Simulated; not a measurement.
Reactions of H6OSiSn (`[SiH3][O][SnH3]`).

Calculated with an electronic-structure code (gas phase, PBE0-D4/def2-TZVP geometries, no zero-point term in ΔE). CCSD(T)/CBS adds triple-zeta CCSD(T) − MP2 to the extrapolated MP2 energy (def2 sets, frozen cores). This one scheme is used for every species, atoms too. DFT in def2-TZVPP. Open shells (•) are unrestricted, without spin–orbit coupling. Elements past krypton have def2 core potentials. Bonds to As, Br, Ge, Sn are less sure, by a few kJ/mol each and by 10 to 20 or more in all where they break to atoms, as the def2 sets lack core-valence functions. Scalar relativity is left out up to krypton. One conformer a species, not always the lowest.

```
                                                                              reaction  ωB97X-V (eV)  PBE-D4 (eV)  r2SCAN-D4 (eV)
     `[SiH3][O][SnH3]` + `CC(F)[SiH2][SiH3]` → `FC([SiH3])[SiH2][SiH3]` + `C[O][SnH3]`          1.91         1.74            1.92
         `[SiH3][O][SnH3]` + `OBO[SiH2][SiH3]` → `[SiH3]O[SiH2][SiH3]` + `OB[O][SnH3]`         -0.12        -0.13           -0.13
             `[SiH3][O][SnH3]` + `[CH3][AlH][CH2]F` → `[CH3][AlH][SnH3]` + `FCO[SiH3]`          0.12        -0.01            0.08
                         `[SiH3][O][SnH3]` + `F[Si]Br` → `[Br][SnH3]` + `F[Si]O[SiH3]`         -1.10        -0.98           -1.05
                                   `[SiH3][O][SnH3]` + `OCO` → `OC[O][SnH3]` + silanol          0.30         0.26            0.28
`[SiH3][O][SnH3]` + `[F][Ge]([F])([F])[Cl]` → `Cl[SiH2][O][SnH3]` + `[F][GeH]([F])[F]`         -0.64        -0.64           -0.64
                                      `[SiH3][O][SnH3]` + H₂S → `[SH][SnH3]` + silanol         -0.23        -0.33           -0.28
                                           `[SiH3][O][SnH3]` → H• + `[SiH3][O][SnH2]`•          3.46         3.18            3.25
                `[SiH3][O][SnH3]` + `OC(F)[SiH3]` → `OC(F)[SiH2][SiH3]` + `[OH][SnH3]`          1.04         0.78            0.99
                         `[SiH3][O][SnH3]` + `O[AsH2]` → `O[AsH][SiH3]` + `[OH][SnH3]`          0.86         0.62            0.80
```

Q: Give the CCSD(T)/CBS values in the same order. (Best estimate.)

A: Computed: 1.98, -0.13, 0.17, -1.07, 0.29, -0.68, -0.24, 3.50, 1.08, 0.86 eV.

Largest T1 diagnostic: 0.016, for `[SiH3][O][SnH2]`•.

Wall times of runs on species here (3 to 14 atoms): PBE-D4/def2-TZVPP single point (27 runs), 0.2 to 4.1 s each on 2 to 4 threads, plus one NVIDIA H100 GPU for one of the runs; r2SCAN-D4/def2-TZVPP single point (27 runs), 0.45 to 8.5 s each on 2 to 4 threads, plus one NVIDIA H100 GPU for one of the runs; PBE0-D4/def2-TZVP relaxation (27 runs), 0.6 s to 3.1 min each on 2 to 4 threads, plus one NVIDIA H100 GPU for one of the runs; PBE0-D4/def2-TZVP vibrational analysis (20 runs), 2.9 s to 2.8 min each on 2 to 4 threads. They ran on various AMD EPYC, Arm Neoverse and Intel Xeon processors (where recorded). Some hosts and some GPUs were shared, and the program was a development build.
